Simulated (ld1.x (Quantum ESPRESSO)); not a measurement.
Scattering properties, TM potential for antimony (Sb)

ld1.x (Quantum ESPRESSO) 7.5 input, shortened:

```
&input
   title='Sb', zed=51., rel=1, dft='PBE', iswitch=3,
   config='[Kr] 4d10 5s2 5p3 5d-2'
 /
 &inputp
   pseudotype=2, tm=.true., lloc=0,
   nlcc=.true., new_core_ps=.true.
 /
3
5P  2  1   3.00   0.00  1.85  1.85  0.0
5D  3  2  -2.00   0.10  1.45  1.45  0.0
5S  1  0   2.00   0.00  1.65  1.65  0.0
 &test
   configts(1)='5s2 5p3'
 /
```

The phase is arctan(r·u′/u) with u = r·R(r), unwrapped; energies in Ry, scanned from -3 to 5 Ry. A pole is an energy at which the radial function vanishes at the test radius. The pseudo phase is shifted by a multiple of π to meet the all-electron one at the reference energy, and phase errors are pseudo minus all-electron; the curves can meet again beyond the range given. Levels narrower than the energy grid can be missing from the lists of poles.

| channel | radius (bohr) | reference energy (Ry) | poles, all-electron | poles, pseudo | unbroken range about the reference energy with phases within 0.05 rad | phase error 1 Ry above the reference energy (rad) |
| --- | --- | --- | --- | --- | --- | --- |
| s | 1.99 | -0.94 | 3.26 | 2.57 | below 2.9 | -0.010 |
| p | 1.99 | -0.35 | none | 4.66 | the whole range | -0.019 |
| d | 1.99 | 0.10 | -2.14 | -1.90 | -1.7 to 2.2 | +0.005 |

Phases in the d channel:

| E (Ry) | all-electron | pseudo |
| --- | --- | --- |
| -3.00 | 0.915 | 1.126 |
| -2.76 | 0.257 | 0.994 |
| -2.52 | -1.092 | 0.559 |
| -2.28 | -1.480 | -0.916 |
| -2.04 | -1.611 | -1.467 |
| -1.80 | -1.678 | -1.621 |
| -1.56 | -1.722 | -1.693 |
| -1.32 | -1.754 | -1.739 |
| -1.08 | -1.782 | -1.773 |
| -0.84 | -1.806 | -1.802 |
| -0.60 | -1.830 | -1.828 |
| -0.36 | -1.853 | -1.853 |
| -0.12 | -1.878 | -1.878 |
| 0.12 | -1.905 | -1.905 |
| 0.36 | -1.934 | -1.934 |
| 0.60 | -1.967 | -1.966 |
| 0.84 | -2.006 | -2.003 |
| 1.08 | -2.051 | -2.047 |
| 1.32 | -2.107 | -2.099 |
| 1.56 | -2.177 | -2.163 |
| 1.80 | -2.265 | -2.242 |
| 2.04 | -2.381 | -2.345 |
| 2.28 | -2.535 | -2.479 |
| 2.52 | -2.739 | -2.654 |
| 2.76 | -2.997 | -2.877 |
| 3.00 | -3.289 | -3.142 |
| 3.24 | -3.571 | -3.419 |
| 3.48 | -3.809 | -3.671 |
| 3.72 | -3.992 | -3.877 |
| 3.96 | -4.130 | -4.035 |
| 4.20 | -4.234 | -4.156 |
| 4.44 | -4.313 | -4.249 |
| 4.68 | -4.376 | -4.321 |
| 4.92 | -4.426 | -4.379 |

Run time: the calculation behind this took 2.1 s of wall time on one thread (processor not recorded).
